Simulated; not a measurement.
Isolated molecules relaxed with PBE0-D4/def2-TZVP; ΔE leaves out vibrations. CBS: MP2 limit from def2 TZ/QZ plus the TZ coupled-cluster correction, frozen cores. This one scheme is used for every species. Functionals use def2-TZVPP. For Ga outer-core shells are correlated without core-valence functions, which leaves a few kJ/mol of doubt a bond. Scalar relativity is left out up to krypton. Each species was taken in one conformer, which may not be the lowest.

Consider the formal hydrolysis of a Ga–N bond: `C[N](C)[Ga]([F])[N](C)C` + H₂O → `C[N](C)[Ga]([OH])[F]` + `CNC`.

| level | ΔE (kJ/mol) |
| --- | --- |
| B2PLYP | -32.3 |
| PBE | -32.4 |

(1) What does CCSD(T)/CBS give? (Estimate.)

Largest T1 diagnostic among the species: 0.013.

Answers

(1) The program gave: -18.8 kJ/mol. The listed levels differ from it by -13.5, -13.6 kJ/mol.

The D4 term adds +13.3 kJ/mol with B3LYP and +7.8 kJ/mol with PBE0; it sums over pairs of atoms, weighted by their polarisabilities, and B3LYP, whose exchange is more repulsive, gets the larger term. In def2-TZVPP, CCSD(T) changes the Hartree–Fock value by +23.4 kJ/mol (the triples alone add +2.9 kJ/mol) and MP2 changes it by +25.0 kJ/mol.

CCSD(T)/CBS has its own doubt, a few kJ/mol and more with outer-core shells, so smaller differences from it don't rank the levels.

B3LYP here is the variant with VWN-RPA as its local correlation; programs differ in this.

Wall times of runs on species here (3 to 20 atoms): PBE0-D4/def2-TZVPP single point (4 runs), 0.2 to 6 s each on 2 to 4 threads, plus one NVIDIA H100 GPU for 2 of the runs; PBE0-D4/def2-TZVP vibrational analysis (2 runs), 0.8 to 67 s each on 2 threads. The processor was AMD EPYC 7R13 (where recorded). Some hosts and some GPUs were shared, and the program was a development build.
